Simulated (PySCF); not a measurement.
H5NO3Si (SMILES N[Si](O)(O)O), singlet, geometry from GFN2-xTB; PBE0/6-31G, IEF-PCM(water) run with PySCF.

This input is right and runs as meant.

PySCF was given this input:
```python
from pyscf import gto, scf, dft, solvent

mol = gto.Mole()
mol.atom = '''
    N     1.601424   -0.552164   -0.233557
    Si   -0.015846    0.006176   -0.005966
    O    -0.039663    1.361783    0.885115
    O    -0.710514    0.363918   -1.437180
    O    -0.849112   -1.121496    0.829870
    H     1.729918   -1.441052   -0.687934
    H     2.250040    0.109532   -0.627420
    H     0.218579    1.292042    1.798943
    H    -1.440012    0.977402   -1.449822
    H    -0.952339   -1.992879    0.462203
'''
mol.basis = '6-31g'
mol.charge = 0
mol.spin = 0
mol.verbose = 4
mol.build()

mf = dft.RKS(mol)
mf.xc = 'pbe0'
mf = mf.PCM()
mf.with_solvent.method = 'IEF-PCM'
mf.with_solvent.eps = 78.3553
mf.kernel()
```

It converges to -572.49764 Eh.

Edit:
```diff
 mf.with_solvent.method = 'IEF-PCM'
-mf.with_solvent.eps = 78.3553
+mf.with_solvent.eps = 'water'
 mf.kernel()
```

### Question
Predict the outcome of the edited job.

### Answer
Eps was given the solvent's name. The program stops before any SCF cycle: `TypeError: unsupported operand type(s) for -: 'str' and 'float'`.

Edit:
```diff
 mf.with_solvent.method = 'IEF-PCM'
-mf.with_solvent.eps = 78.3553
+mf.with_solvent.eps = 1.78
 mf.kernel()
```

### Question
Predict the outcome of the edited job.

### Answer
The optical dielectric constant of water was typed for the static one. The run ends without an error, but with the wrong result: -572.47901 Eh against -572.49764 Eh for the correct input (11.69 kcal/mol).

Edit:
```diff
 mf.xc = 'pbe0'
-mf = mf.PCM()
-mf.with_solvent.method = 'IEF-PCM'
-mf.with_solvent.eps = 78.3553
+mf.PCM()
 mf.kernel()
```

### Question
What does the program do after this edit?

### Answer
mf.PCM() returns a new object, which wasn't kept. The run ends without an error, but with the wrong result: -572.46988 Eh against -572.49764 Eh for the correct input (17.42 kcal/mol).
